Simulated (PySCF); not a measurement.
Mean polarisability (bohr³) of eight silicon and germanium compounds: PBE beside CAM-B3LYP, computed with PySCF for isolated molecules in the bases named; differences from unrounded values. The eight are the first of their class met in an unordered collection, after screening for sound electronic states; none was chosen by its value. Each molecule has one DFT geometry for both levels.

```tsv
molecule	basis	CAM-B3LYP	PBE	difference
C₃H₆OSi, SMILES O=C1CC[SiH2]1	def2-TZVP	62.7	66.6	3.9
B(Cl)(Me)(OSiH3) (CH6BClOSi), SMILES CB(Cl)O[SiH3]	def2-TZVP	65.8	69.7	3.9
C₂H₁₀Si₃, SMILES C=C[SiH2][SiH2][SiH3]	def2-TZVP	111.5	117.1	5.6
chloro(disilanyl)silane (ClH₇Si₃), SMILES [SiH3][SiH2][SiH2]Cl	def2-TZVP	97.3	102.3	5.0
difluoro(silyloxy)silane (F₂H₄OSi₂), SMILES [SiH3]O[SiH](F)F	def2-TZVP	49.1	52.3	3.1
Se(OH)(GeH3) (GeH4OSe), SMILES [GeH3][Se]O	def2-TZVPD	68.8	72.2	3.4
germylmethylgermane (CH8Ge2), SMILES [GeH3][CH2][GeH3]	def2-TZVP	74.9	78.0	3.1
germylmethylsilane (CH8GeSi), SMILES [SiH3][CH2][GeH3]	def2-TZVP	70.8	74.0	3.2
```

PBE lies below CAM-B3LYP in 0 and above it in 8 of the eight; the mean signed difference is 3.9 and the largest 5.6 bohr³.
